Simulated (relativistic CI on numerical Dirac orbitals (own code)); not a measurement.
**Fm²⁺: resonant inelastic scattering at the M4,5 edge**

Computed with this model: Dirac-Coulomb-Breit CI, separate exchange-only KLI orbitals for each configuration, model QED (radiative potential, 1s self-energy scaled to tabulated hydrogen-like ionisation energies), valence Slater integrals scaled by 0.8, Kramers-Heisenberg scattering through one core-hole configuration in a parametric crystal field; configurations [Rn] 5f12 → [Ar] 3d9 4s2 4p6 4d10 4f14 5s2 5p6 5d10 5f13 6s2 6p6; 300 K; core-hole width 3 eV; summed over polarisations. Incident energies are the highest absorption maxima for each field (at most a few, so the weaker spin-orbit partner edge can be absent), on the computed scale of the free ion. Intensities are in per cent of the strongest line above 0.02 eV; levels within 1 cm⁻¹ are merged; final levels count from the ground level, the first row holds all elastic scattering, lines under 0.4 are left out and each table stops after 24 rows. The scale of the Slater integrals is a model choice and moves the terms in proportion.

Field parameters in Wybourne normalisation; cubic f-shell fields have B⁴₄ = √(5/14) B⁴₀ and B⁶₄ = −√(7/2) B⁶₀. The field is a parameter set, without covalency.

S is read from ⟨S²⟩ = S(S + 1).

Oh, B40 = 2960, B60 = 1100 cm⁻¹:

| Final level (eV) | Degeneracy | Irrep | S | 4490.5 eV |
| --- | --- | --- | --- | --- |
| 0.000 | 1 | A1 | 0.97 | 193.9 |
| 0.031 | 3 | T1 | 0.98 | 100.0 |
| 0.050 | 3 | T2 | 0.98 | 63.6 |
| 0.054 | 1 | A2 | 0.98 | 11.4 |
| 0.147 | 3 | T2 | 0.98 | 18.1 |
| 0.147 | 2 | E | 0.98 | 11.3 |
| 0.417 | 3 | T2 | 0.73 | 9.3 |
| 0.512 | 1 | A1 | 0.74 | 0.6 |
| 0.517 | 3 | T1 | 0.76 | 3.4 |
| 0.522 | 2 | E | 0.76 | 5.0 |
| 1.517 | 2 | E | 0.74 | 0.7 |
| 1.654 | 3 | T2 | 0.68 | 0.4 |
| 1.665 | 3 | T1 | 1.00 | 2.1 |
| 1.716 | 3 | T2 | 0.97 | 0.8 |
| 1.732 | 2 | E | 0.91 | 0.4 |
| 2.076 | 3 | T2 | 0.82 | 3.3 |
| 2.115 | 2 | E | 0.79 | 1.2 |
| 2.148 | 3 | T1 | 0.78 | 0.7 |
| 3.611 | 3 | T2 | 0.72 | 0.5 |
| 3.721 | 3 | T1 | 0.71 | 0.5 |
| 3.785 | 3 | T2 | 0.14 | 0.6 |
| 3.816 | 1 | A2 | 0.05 | 0.5 |
| 3.879 | 3 | T2 | 0.08 | 2.8 |
| 3.913 | 3 | T1 | 0.12 | 3.3 |

Oh, B40 = 2700, B60 = 780 cm⁻¹:

```tsv
Final level (eV)	Degeneracy	Irrep	S	4490.5 eV
0.000	1	A1	0.98	215.8
0.024	3	T1	0.98	100.0
0.044	3	T2	0.98	71.8
0.056	1	A2	0.98	13.1
0.122	3	T2	0.98	20.4
0.125	2	E	0.98	12.5
0.412	3	T2	0.73	10.1
0.499	2	E	0.76	5.1
0.500	3	T1	0.75	3.8
0.502	1	A1	0.75	0.6
1.523	2	E	0.72	0.6
1.636	3	T2	0.69	0.4
1.655	3	T1	1.00	2.1
1.704	2	E	0.93	0.5
1.707	3	T2	0.97	0.8
2.068	3	T2	0.81	3.5
2.107	2	E	0.79	1.3
2.131	3	T1	0.79	0.8
3.606	3	T2	0.73	0.5
3.703	3	T1	0.71	0.5
3.773	3	T2	0.12	0.7
3.799	1	A2	0.05	0.6
3.861	3	T2	0.07	3.1
3.893	3	T1	0.11	3.6
```

D4h, B20 = -2220, B40 = 3400, B44 = -1740, B60 = 390, B64 = 570 cm⁻¹:

| Final level (eV) | Degeneracy | Irrep | S | 4490.5 eV |
| --- | --- | --- | --- | --- |
| 0.000 | 1 | A1 | 0.97 | 633.4 |
| 0.008 | 2 | E | 0.98 | 92.0 |
| 0.012 | 1 | A2 | 0.98 | 86.2 |
| 0.032 | 1 | B1 | 0.98 | 57.5 |
| 0.033 | 1 | B2 | 0.98 | 57.8 |
| 0.055 | 2 | E | 0.97 | 100.0 |
| 0.111 | 1 | B1 | 0.98 | 18.9 |
| 0.142 | 1 | B2 | 0.97 | 11.7 |
| 0.179 | 2 | E | 0.98 | 6.3 |
| 0.196 | 1 | A1 | 0.98 | 2.3 |
| 0.423 | 1 | B1 | 0.74 | 4.2 |
| 0.429 | 2 | E | 0.74 | 17.1 |
| 0.496 | 1 | A1 | 0.75 | 3.7 |
| 0.504 | 1 | B2 | 0.76 | 3.3 |
| 0.514 | 2 | E | 0.76 | 4.9 |
| 0.538 | 1 | A2 | 0.75 | 9.0 |
| 0.549 | 1 | A1 | 0.75 | 6.8 |
| 1.491 | 1 | A1 | 0.68 | 0.5 |
| 1.583 | 1 | B2 | 0.74 | 0.5 |
| 1.619 | 2 | E | 0.78 | 1.3 |
| 1.637 | 1 | A2 | 1.00 | 1.8 |
| 1.656 | 1 | A1 | 0.96 | 1.3 |
| 1.663 | 2 | E | 0.99 | 2.9 |
| 1.674 | 2 | E | 0.91 | 1.4 |

For the first field the strongest loss at the lowest incident energy is the level at 0.03 eV (S = 0.98, against 0.98 in the thermal ground state).
